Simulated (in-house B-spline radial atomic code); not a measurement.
**RPA and G0W0 on CAM-B3LYP: No III (No2+)**

Configuration [Rn] 5f14, mean-field start CAM-B3LYP. Computed with an all-electron radial atomic-structure program (B-spline basis): all electrons, scalar-relativistic (spin-free one-electron X2C), finite nucleus, each spin shell either full or empty, empty states to l = 9 with an (l + 1/2)⁻⁴ tail; G0W0 by contour deformation at full frequency.

Without the two-electron picture change, the correlation of inner shells comes somewhat too large for so heavy an element.

Command:
```bash
python run_gw.py task.json out
```
Settings (radii: box in bohr, nucleus in fm):
```
Z                        102
electrons                100
configuration            [Rn] 5f14
hamiltonian              x2c
method                   camb3lyp
lmax                     9
rms_radius               5.89892
spin_polarised           False
box_radius               17.55
intervals                68
```

Run time, properties included: 8.3 s on 1 thread of Intel(R) Xeon(R) Platinum 8375C CPU @ 2.90GHz, on a shared host.

Energies (hartree):

```json
{"term": "mean-field total", "value": "-36601.05654"}
{"term": "Hartree-Fock functional on these orbitals", "value": "-36588.34990"}
{"term": "direct second order", "value": "-11.17"}
{"term": "second-order exchange", "value": "2.6759"}
{"term": "SOSEX correction", "value": "2.4958"}
```

Problem. What is the RPA correlation energy, and what remains with SOSEX?

Solution. RPA gives -9.6517 hartree (-2.63 eV per electron); RPA + SOSEX gives -7.156, and the second-order doubles -8.4946 hartree (no singles). SOSEX takes back 26 % of the RPA value.

Quasi-particle levels (eV):

| level | occupied | mean field | Σx - vxc | Σc | QP weight | G0W0 |
| --- | --- | --- | --- | --- | --- | --- |
| 5f | yes | -24.408 | -5.36 | ? | ? | ? |
| 6p | yes | -44.54 | -3.92 | -0.39 | 0.877 | -48.85 |
| 7s | no | -14.293 | 2.62 | -1.22 | 0.980 | -12.893 |

G0W0 = mean field + (Σx - vxc) + Σc, with Σc (partial-wave tail included) taken at the quasi-particle energy. Only the outer levels were computed. Levels of low weight are left out.

Problem. Where does G0W0 put 5f?

Solution. At -28.478 eV, with Σc = 1.29 eV and a quasi-particle weight of 0.911. The tabulated removal energy is 25.8 ± 0.4 eV (NIST, semi-empirical); the calculation leaves out spin-orbit coupling, Breit and QED terms, and what these don't explain is the method's own error.
